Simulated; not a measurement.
Reactions of CH$_{9}$BOSi$_{2}$, SMILES `CBO[SiH2][SiH3]`.

Gas-phase electronic energies from the program, PBE0-D4/def2-TZVP geometries. CCSD(T)/CBS is the MP2 limit (def2-TZVPP, def2-QZVPP) plus CCSD(T) − MP2 in def2-TZVPP, frozen cores. This one scheme is used for every species. Double bonds are as drawn, so ΔE can hold a change between cis and trans. Functionals use def2-TZVPP. def2 core potentials past Kr. For Se, Sn outer-core shells are correlated without core-valence functions, which leaves a few kJ/mol of doubt a bond. Scalar relativity is left out up to krypton. One conformer a species, not always the lowest. Close contacts that the SMILES don't draw, and that count in the energies: Cl···B 2.30 Å in `CBC(C)Cl`.

```
                                                                    reaction  PBE-D4 (kJ/mol)  CCSD(T)/CBS(def2) (kJ/mol)
                        `CBO[SiH2][SiH3]` + CH₃OH → `CBOC` + `O[SiH2][SiH3]`              -14                         -11
             `CBO[SiH2][SiH3]` + `CNC=[Se]` → `CN[SiH2][SiH3]` + `CBOC=[Se]`              131                         133
         `CBO[SiH2][SiH3]` + `C/C(F)=C\O` → `CB/C(F)=C\O` + `CO[SiH2][SiH3]`              160                         174
                     `CBO[SiH2][SiH3]` + `OBCl` → `[SiH3][SiH2]OBCl` + `CBO`               -3                          -3
         `CBO[SiH2][SiH3]` + `N[SiH](F)S` → `[SiH3][SiH2]S` + `CBO[SiH](N)F`              -22                         -26
                   `CBO[SiH2][SiH3]` + `C=CC` → `C=C(C)[SiH2][SiH3]` + `CBO`               60                          74
                           `CBO[SiH2][SiH3]` + H₂O → `CBO` + `O[SiH2][SiH3]`               -9                          -2
                       `CBO[SiH2][SiH3]` + `NCF` → `CBNCF` + `O[SiH2][SiH3]`                4                           6
`CBO[SiH2][SiH3]` + `C[CH](Cl)[SnH3]` → `CBC(C)Cl` + `[SiH3][SiH2][O][SnH3]`               63                          65
                 `CBO[SiH2][SiH3]` + `[SnH4]` → `[SiH3][SiH2][SnH3]` + `CBO`               18                          31
```

Largest T1 diagnostic: 0.017, for `CBOC=[Se]`.

Wall times of runs on species here (3 to 15 atoms): PBE-D4/def2-TZVPP single point (26 runs), 0.25 to 4.8 s each on 2 to 4 threads, plus one NVIDIA H100 GPU for one of the runs; MP2/def2-QZVPP single point (22 runs), 3.9 to 51 s each on 2 to 4 threads, plus one NVIDIA H100 GPU for one of the runs; CCSD(T)/def2-QZVPP single point (4 runs), 1.4 s to 4.8 min each on 2 threads, plus one NVIDIA H100 GPU for one of the runs; PBE0-D4/def2-TZVP vibrational analysis (16 runs), 0.8 s to 4.9 min each on 2 to 4 threads. They ran on various AMD EPYC, Arm Neoverse and Intel Xeon processors (where recorded). Some hosts and some GPUs were shared, so the times are rough. The program was a development build.
